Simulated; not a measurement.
The numbers below are computed, except where a source is named.
The europium ion Eu+, 62 electrons, occupied as [Xe] 4f7.25 6s0.75 (fractional occupations, a model configuration).

Level of theory: Dirac Kohn-Sham, PBE, spin-unpolarised, spherical densities, finite nucleus; open shells are shared between the two j in proportion to 2j + 1; Fermi nuclear charge, rms radius 5.1115 fm (a radial shooting solver on a logarithmic mesh with Libxc functionals).

Energy parts (eV):
total: -295275.24
kinetic: 321015.86
electron-nucleus: -724286.92
Hartree: 114612.04
exchange-correlation: -6616.22

Orbitals (lengths in bohr, moments of r in powers of bohr; r(max) is where P^2 peaks):
orbital     occ.  eigenvalue (eV)   r(max)      <r^2>  small-component weight
1s1/2          2        -48317.77  0.01420  0.0006793                5.50e-02
2s1/2          2        -7934.267  0.08072    0.01062                1.21e-02
2p1/2          2        -7527.968  0.06107   0.007724                1.22e-02
2p3/2          4        -6879.936  0.06680   0.008962                1.13e-02
3s1/2          2        -1749.106   0.2291    0.07107                3.82e-03
3p1/2          2        -1573.527   0.2162    0.06631                3.76e-03
3p3/2          4        -1441.419   0.2283    0.07345                3.52e-03
3d3/2          4        -1137.456   0.1818    0.05885                3.40e-03
3d5/2          6        -1108.709   0.1852    0.06085                3.33e-03
4s1/2          2        -350.5756   0.5278     0.3620                1.20e-03
4p1/2          2        -282.7461   0.5329     0.3821                1.13e-03
4p3/2          4        -253.6270   0.5588     0.4216                1.04e-03
4d3/2          4        -141.9692   0.5687     0.4888                8.81e-04
4d5/2          6        -136.7494   0.5772     0.5047                8.58e-04
5s1/2          2         -49.5145    1.237      2.168                2.47e-04
5p1/2          2         -31.4922    1.356      2.805                1.92e-04
5p3/2          4         -27.7592    1.435      3.177                1.70e-04
6s1/2       0.75          -8.1470    3.426      17.38                3.13e-05
4f5/2    3.10714          -7.5548   0.5913      1.360                4.62e-04
4f7/2    4.14286          -6.9517   0.5966      1.441                4.51e-04

The highest occupied level is 4f7/2 at -6.952 eV. The electron density at the nucleus is 5.792e+05 e/bohr^3. Summed over all electrons, <r^2> = 55.29 bohr^2, which gives a Langevin (diamagnetic) susceptibility term of -43.8 x 10^-6 cm^3/mol. The density falls to 0.001 e/bohr^3 at r = 4.34 bohr.

Run on one thread of a shared host, so times are rough (Arm Neoverse N1): 0.23 s of CPU time, 0.23 s wall, 16 iterations on 2360 mesh points.
